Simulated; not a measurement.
Be+, 3 electrons, occupied as [He] 2p1 (not the ground configuration). Method: scalar-relativistic Kohn-Sham, PBEsol, spin-polarised, spherical densities, finite nucleus; open shells are filled with parallel spins first; Fermi nuclear charge, rms radius 2.519 fm; computed with a radial shooting solver on a logarithmic mesh with Libxc functionals.

Radial electron density D(r) = 4 pi r^2 rho(r):

r (bohr)  D(r) (e/bohr)  spin D(r)
0.01259         0.06166  -0.000161
0.01397         0.07507  -0.000196
0.0155          0.09129  -0.000238
0.0172           0.1109  -0.000289
0.01908          0.1345  -0.000350
0.02117          0.1628  -0.000424
0.02349          0.1967  -0.000511
0.02586          0.2339  -0.000608
0.02869          0.2815  -0.000730
0.03184          0.3379  -0.000876
0.03533          0.4046   -0.00105
0.0392           0.4830   -0.00125
0.04349          0.5746   -0.00148
0.04826          0.6810   -0.00175
0.05355          0.8039   -0.00205
0.05942          0.9447   -0.00240
0.06593           1.104   -0.00279
0.07316           1.284   -0.00321
0.08118           1.484   -0.00367
0.08936           1.686   -0.00411
0.09915           1.922   -0.00459
0.11              2.173   -0.00506
0.1221            2.434   -0.00548
0.1355            2.701   -0.00580
0.1503            2.963   -0.00596
0.1668            3.213   -0.00587
0.1851            3.438   -0.00545
0.2053            3.625   -0.00456
0.2278            3.763   -0.00304
0.2528            3.839  -0.000716
0.2805            3.842    0.00263
0.3113            3.767    0.00724
0.3426            3.625     0.0128
0.3802            3.396     0.0207
0.4218            3.098     0.0306
0.4681            2.748     0.0430
0.5194            2.364     0.0582
0.5763            1.971     0.0764
0.6395            1.593     0.0979
0.7096            1.251      0.123
0.7873           0.9618      0.151
0.8736           0.7350      0.183
0.9694           0.5719      0.217
1.076            0.4675      0.254
1.193            0.4114      0.291
1.314            0.3913      0.326
1.458            0.3906      0.359
1.617            0.3986      0.385
1.795            0.4045      0.399
1.991            0.4002      0.398
2.21             0.3812      0.381
2.452            0.3464      0.346
2.721            0.2981      0.298
3.019            0.2414      0.241
3.35             0.1829      0.183
3.717            0.1290      0.129
4.124           0.08439     0.0844
4.54            0.05308     0.0531
5.037           0.02950     0.0295
5.589           0.01484     0.0148
6.202          0.006671    0.00667
6.882          0.002640    0.00264
7.636         0.0009074   0.000907
8.473         0.0002674   0.000267

D(r) has 2 maxima, at r = 0.267, 1.82 bohr, and minima at 1.39 bohr, inside which lie 2.18 electrons.

The calculation behind this needed 0.07 s on one thread (processor not recorded).
